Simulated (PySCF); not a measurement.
A GIAO shielding run with PySCF 2.14 (density fitting, non-relativistic, gas phase) on `[GeH3][SiH2][SiH2]C1CCC1`, C4H14GeSi2:

```
$ OMP_NUM_THREADS=1 python probes_run.py task.json out

{"job": {"kind": "nmr", "xc": "HF", "basis": "pcSseg-1", "pop": false}, "charge": 0, "multiplicity": 1}
Ge     3.532434     1.334228     0.865930
Si     2.924049    -0.875580     0.206999
Si     0.748487    -0.937947    -0.667824
C     -0.467629    -0.137956     0.535842
C     -0.412336     1.414332     0.550335
C     -1.671677     1.439638    -0.336094
C     -1.926153    -0.037919     0.014669
H      3.328340     2.324003    -0.298141
H      5.008975     1.400587     1.301508
H      2.660407     1.801589     2.047494
H      3.005924    -1.758854     1.415528
H      3.921648    -1.371436    -0.793880
H      0.732499    -0.188719    -1.967046
H      0.358188    -2.357245    -0.949255
H     -0.350539    -0.623948     1.518807
H     -0.596727     1.819244     1.557334
H      0.489596     1.906696     0.151273
H     -1.422365     1.573640    -1.399413
H     -2.457610     2.163539    -0.075075
H     -2.230514    -0.708804    -0.804669
H     -2.654820    -0.153138     0.832276
```

Hardware: 1 thread of an Arm Neoverse N1, shared host. The job also computes ring-centre shieldings.

Problem. How large is the calculation?

Solution. 98 electrons, 227 basis functions and 1298 auxiliary functions.

Problem. How long does it take, and how much memory does it need?

Solution. 54 s of wall time, with 10 SCF cycles and 6 response iterations; peak memory 1 GiB. Times on a shared host scatter by some tens of per cent.

Problem. And these other runs on the same molecule and hardware: GIAO shielding at PBE0/pcSseg-1?

Solution. PBE0/pcSseg-1: 227 functions, 89 s.
